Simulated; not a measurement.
Reactions of CH9NSSi2, SMILES `NC[SiH]([SiH3])S`.

Program: an electronic-structure code. Geometries: PBE0-D4/def2-TZVP. ΔE: electronic, gas phase. CCSD(T)/CBS adds triple-zeta CCSD(T) − MP2 to the extrapolated MP2 energy (def2 sets, frozen cores). This one scheme is used for every species. Functionals use def2-TZVPP. B3LYP here is the variant with VWN-RPA as its local correlation; programs differ in this. def2 core potentials past Kr. For Te outer-core shells are correlated without core-valence functions, which leaves a few kJ/mol of doubt a bond. One conformer a species, not always the lowest.

| reaction | CCSD(T)/CBS(def2) (eV) |
| --- | --- |
| `NC[SiH]([SiH3])S` + `NC1CC1` → `N[SiH]([SiH3])S` + `NCC1CC1` | ? |
| `NC[SiH]([SiH3])S` + H₂ → `NC[SiH2]S` + SiH₄ | -0.15 |
| `NC[SiH]([SiH3])S` + `OBOCF` → `FCOBO[SiH3]` + `NC[SiH2]S` | -0.84 |
| `NC[SiH]([SiH3])S` + `OBO` → `NCB(O)O` + `[SiH3][SiH2]S` | -0.15 |
| `NC[SiH]([SiH3])S` → `C[SiH](S)N[SiH3]` | -2.14 |
| `NC[SiH]([SiH3])S` + H₂ → `[SiH3][SiH2]S` + CH₃NH₂ | ? |
| `NC[SiH]([SiH3])S` + H₂Te → `NC[TeH]` + `[SiH3][SiH2]S` | 0.31 |
| `NC[SiH]([SiH3])S` + `CS[Si]O` → `CS[Si]O[SiH3]` + `NC[SiH2]S` | -0.89 |
| `NC[SiH]([SiH3])S` → `CS[SiH2][SiH2]N` | -0.79 |
| `NC[SiH]([SiH3])S` + `CBO` → `OBC[SiH3]` + `NC[SiH2]S` | ? |

Q: Fill in the missing values. (Estimate.)

A: the program gave: `NC[SiH]([SiH3])S` + `NC1CC1` → `N[SiH]([SiH3])S` + `NCC1CC1`: -1.00 eV; `NC[SiH]([SiH3])S` + H₂ → `[SiH3][SiH2]S` + CH₃NH₂: -0.23 eV; `NC[SiH]([SiH3])S` + `CBO` → `OBC[SiH3]` + `NC[SiH2]S`: -0.01 eV.

Largest T1 diagnostic: 0.014, for `CS[Si]O[SiH3]`.

Wall times of runs on species here (2 to 14 atoms): PBE0-D4/def2-TZVPP single point (21 runs), 0.05 to 4.9 s each on 2 to 4 threads, plus one NVIDIA H100 GPU for 3 of the runs; PBE0-D4/def2-TZVP vibrational analysis (13 runs), 0.15 s to 3.4 min each on 2 to 4 threads. They ran on various AMD EPYC, Arm Neoverse and Intel Xeon processors (where recorded). Some hosts and some GPUs were shared with other jobs. The program was a development build.
